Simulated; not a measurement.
Program: an electronic-structure code. Geometries: PBE0-D4/def2-TZVP. ΔE: electronic, gas phase. CBS: MP2 limit from def2 TZ/QZ plus the TZ coupled-cluster correction, frozen cores. This one scheme is used for every species. Functionals use def2-TZVPP. B3LYP here is the variant with VWN-RPA as its local correlation; programs differ in this. Each species was taken in one conformer, which may not be the lowest.

`O[SiH2]C[SiH2]F` + `OC=S` → `O[SiH2]OC=S` + `C[SiH2]F`  (ligand exchange at the Si–C bond)

**Question.** Is it downhill or uphill in electronic energy at CCSD(T)/CBS, and by how much? (Estimate.)

**Answer.** The program gave: Downhill: ΔE = -96.2 kJ/mol.

**Question.** What do these levels give: PBE-D4, r2SCAN-D4, PBE0-D4, ωB97X-V, PBE, r2SCAN, B3LYP, MP2/def2-TZVPP, CCSD(T)/def2-TZVPP, SCS-MP2/def2-QZVPP, MP2/CBS(def2), CCSD/CBS(def2)? (Best estimate.)

**Answer.** Computed: PBE-D4 -84.0, r2SCAN-D4 -93.7, PBE0-D4 -87.5, ωB97X-V -94.9, PBE -85.7, r2SCAN -94.1, B3LYP -101.9, MP2/def2-TZVPP -98.6, CCSD(T)/def2-TZVPP -97.2, SCS-MP2/def2-QZVPP -101.5, MP2/CBS(def2) -97.5, CCSD/CBS(def2) -98.1 kJ/mol.

Largest T1 diagnostic among the species: 0.018.

In def2-TZVPP, CCSD(T) changes the Hartree–Fock value by +17.0 kJ/mol (the triples alone add +2.0 kJ/mol) and MP2 changes it by +15.6 kJ/mol. From PBE to PBE0 (25 % exact exchange), in def2-TZVPP and without D4, ΔE moves by −3.2 kJ/mol.

Wall-clock times of runs on species here (5 to 12 atoms): PBE-D4/def2-TZVPP single point (4 runs), 1.3 to 2.8 s each; PBE0-D4/def2-TZVP vibrational analysis (3 runs), 22 s to 1.7 min each. They ran on 2 to 4 threads of various AMD EPYC, Arm Neoverse and Intel Xeon processors (where recorded). Some hosts were shared, and the program was a development build.
